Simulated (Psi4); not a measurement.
Two rigid molecules brought together: C5H5N ··· H3O+ (SMILES c1ccncc1 and [OH3+]) (charge +1). Monomers: optimised at B3LYP-D3(BJ) (def2-TZVP), held rigid. Orientation: lowest of the rigid-body minima from ten starts at GFN2-xTB. Only R, the distance of the centres of mass, is varied, so the lowest point isn't the relaxed dimer.

- PBE/def2-TZVP, counterpoise-corrected (Psi4)
- PBE-D3(BJ)/def2-TZVP, counterpoise-corrected (Psi4)
- SAPT0/jun-cc-pVDZ, frozen core (Psi4)

Interaction energies in kJ/mol; the last columns give the difference from SAPT0:

| R / Å | PBE/def2-TZVP | PBE-D3(BJ)/def2-TZVP | SAPT0/jun-cc-pVDZ | PBE/def2-TZVP − SAPT0/jun-cc-pVDZ | PBE-D3(BJ)/def2-TZVP − SAPT0/jun-cc-pVDZ |
|---|---|---|---|---|---|
| 3.79 | -195.27 | -201.00 | -193.21 | -2.07 | -7.79 |
| 3.96 | -191.40 | -196.78 | -183.86 | -7.54 | -12.92 |
| 4.21 | -168.27 | -172.80 | -157.38 | -10.89 | -15.41 |
| 4.49 | -137.70 | -141.31 | -126.63 | -11.07 | -14.68 |
| 4.76 | -111.40 | -114.24 | -101.67 | -9.74 | -12.58 |
| 5.26 | -75.12 | -76.86 | -68.68 | -6.44 | -8.18 |
| 5.95 | -45.54 | -46.36 | -43.35 | -2.19 | -3.01 |
| 6.99 | -24.54 | -24.81 | -25.55 | 1.01 | 0.74 |
| 8.26 | -14.83 | -14.91 | -15.76 | 0.94 | 0.85 |

PBE/def2-TZVP is furthest from SAPT0/jun-cc-pVDZ at 4.49 (-11.07 kJ/mol, below); its mean absolute difference over the points is 5.76 kJ/mol.

PBE-D3(BJ)/def2-TZVP is furthest from SAPT0/jun-cc-pVDZ at 4.21 (-15.41 kJ/mol, below); its mean absolute difference over the points is 8.46 kJ/mol.
